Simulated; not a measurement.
Input (RI-MP2/cc-pVQZ): A basis named .json is the Basis Set Exchange file of that set.

Input:
```yaml
crystal:
  periodic: [false, false, false]
  atoms:
    - {symbol: C, position_ang: [2.59631236, 0.62596370, -0.25360935]}
    - {symbol: C, position_ang: [1.31592218, -0.04889363, 0.23481991]}
    - {symbol: C, position_ang: [0.03883974, 0.55295131, -0.34619327]}
    - {symbol: C, position_ang: [-1.20696771, -0.28533131, 0.02168604]}
    - {symbol: O, position_ang: [-1.15577481, -1.50751758, -0.31884685]}
    - {symbol: C, position_ang: [-2.22641624, 0.37580949, 0.67528986]}
    - {symbol: H, position_ang: [2.60869363, 1.69073342, 0.00238013]}
    - {symbol: H, position_ang: [2.68265443, 0.55416888, -1.34244021]}
    - {symbol: H, position_ang: [3.49294779, 0.17067522, 0.18131672]}
    - {symbol: H, position_ang: [1.31941784, -1.11028341, -0.02393423]}
    - {symbol: H, position_ang: [1.26565152, 0.00573415, 1.32848146]}
    - {symbol: H, position_ang: [0.12396770, 0.55548372, -1.44166776]}
    - {symbol: H, position_ang: [-0.07067303, 1.59374512, -0.02062665]}
    - {symbol: H, position_ang: [-2.15324412, 1.43019421, 0.91384166]}
    - {symbol: H, position_ang: [-3.12935932, -0.15330794, 0.96146451]}
basis:
  gaussian:
    orbitals: cc-pVQZ
    fitting: {mean_field: def2-universal-jkfit, correlation: cc-pVQZ-RIFIT.json}
total_charge: -1
magnetization: {spin_polarized: false}
correlation: {method: mp2, electrons: outside_noble_gas}
```

Output:

```
WARN dft: RAYON_NUM_THREADS=12 ignored (pool sized by the plan → 12); use --threads N
Functional definition: HF
integrals: 1.35 GiB planned
614 factors; integrals over basis functions are off by at most 3.9e0 eV
1.24 GiB of device memory are held for the factors and their scratch space
mean field: 2.96 GiB planned
mean field evaluation 1: about -7330.1039 eV, gradient 4.0e1 eV
mean field evaluation 2: about -7333.5177 eV, gradient 2.0e1 eV
mean field evaluation 4: about -7334.2720 eV, gradient 1.7e0 eV
mean field evaluation 8: about -7334.2801 eV, gradient 2.9e-6 eV
mean field -7334.28014537 eV, -269.5298239888 hartree, gradient 2.9e-6 eV, S^2 0.000000; 0 other end points of the search recorded, 0 dependent functions left out
6 core orbitals not correlated
1287 factors; their error is unknown
reference -7334.28014537 eV, -269.5298239888 hartree; 18, 18 occupied and 576, 576 virtual orbitals, 1287 factors
second order -32.11617796 eV of doubles, -0.00000000 eV of singles
Total energy: -7366.39632333 eV, -270.7100717598 hartree
```
